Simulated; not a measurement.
Reactions of C2H8InN (`[CH3][In]([CH3])[NH2]`).

Program: an electronic-structure code. Geometries: PBE0-D4/def2-TZVP. ΔE: electronic, gas phase. CCSD(T)/CBS is the MP2 limit (def2-TZVPP, def2-QZVPP) plus CCSD(T) − MP2 in def2-TZVPP, frozen cores. This one scheme is used for every species. DFT in def2-TZVPP. Elements past krypton have def2 core potentials. For Br, Ge, In, Se, Te outer-core shells are correlated without core-valence functions, which leaves a few kJ/mol of doubt a bond. Scalar relativity is left out up to krypton. Each species was taken in one conformer, which may not be the lowest.

| reaction | CCSD(T)/CBS(def2) (kcal/mol) |
| --- | --- |
| `[CH3][In]([CH3])[NH2]` + `CO[SiH](Cl)OC` → `C[O][In]([CH3])[NH2]` + `CO[SiH](C)Cl` | 12.4 |
| `[CH3][In]([CH3])[NH2]` + `C#[C][AlH][GeH3]` → `[CH3][In]([NH2])[GeH3]` + `C#[C][AlH][CH3]` | -11.6 |
| `[CH3][In]([CH3])[NH2]` + `OB(O)[TeH]` → `[CH3][In]([NH2])[TeH]` + `CB(O)O` | -27.7 |
| `[CH3][In]([CH3])[NH2]` + `BrC1=COC1` → `[CH3][In]([NH2])[Br]` + `CC1=COC1` | -47.5 |
| `[CH3][In]([CH3])[NH2]` + H–F → `[CH3][In]([CH3])[F]` + NH₃ | ? |
| `[CH3][In]([CH3])[NH2]` + `[SeH][SiH2][TeH]` → `[CH3][In]([NH2])[SiH2][TeH]` + `C[SeH]` | ? |
| `[CH3][In]([CH3])[NH2]` + `CCCCCCl` → `[CH3][In]([NH2])[Cl]` + `CCCCCC` | -38.0 |

Problem. Fill in the missing values. (An estimate is asked.)

Solution. The program gave: `[CH3][In]([CH3])[NH2]` + H–F → `[CH3][In]([CH3])[F]` + NH₃: -16.0 kcal/mol; `[CH3][In]([CH3])[NH2]` + `[SeH][SiH2][TeH]` → `[CH3][In]([NH2])[SiH2][TeH]` + `C[SeH]`: +12.3 kcal/mol.

Largest T1 diagnostic: 0.015, for `C[O][In]([CH3])[NH2]`.

Wall-clock times of runs on species here (2 to 20 atoms): PBE0-D4/def2-TZVPP single point (22 runs), 0.15 to 14 s each on 2 to 4 threads, plus one NVIDIA H100 GPU for 6 of the runs; PBE0-D4/def2-TZVP vibrational analysis (18 runs), 1.2 s to 3.4 min each on 2 to 4 threads, plus one NVIDIA H100 GPU for 4 of the runs. They ran on various AMD EPYC, Arm Neoverse and Intel Xeon processors (where recorded). Some hosts and some GPUs were shared, and the program was a development build.
